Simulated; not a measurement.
Results at the PBE0-D4/def2-TZVP geometry: HOMO energy (PBE0/def2-TZVPP) -8.46 eV; HOMO energy (PBE/def2-TZVPP) -6.89 eV; LUMO energy (B3LYP/def2-TZVPP) 0.50 eV.

Each molecule was computed in one conformer, which needn't be the lowest.

Question: Which molecule gave them?
A. `CO[Si](C)(O)Cl`
B. `CO[SiH](C)C`
C. `CO[SiH3]`
D. `CO[Si](C)(F)[SeH]`

Answer: A. The others give `CO[SiH](C)C`: -7.77, -6.28, 0.88; `CO[SiH3]`: -8.19, -6.66, 0.06; `CO[Si](C)(F)[SeH]`: -7.23, -6.05, -0.28.

B3LYP here is the variant with VWN-RPA as its local correlation; programs differ in this.

Wall-clock times of runs on species here: PBE0-D4/def2-TZVP vibrational analysis (2 runs), 80 s to 3.8 min each. They ran on 2 to 4 threads (processor not recorded). Development build of the program.
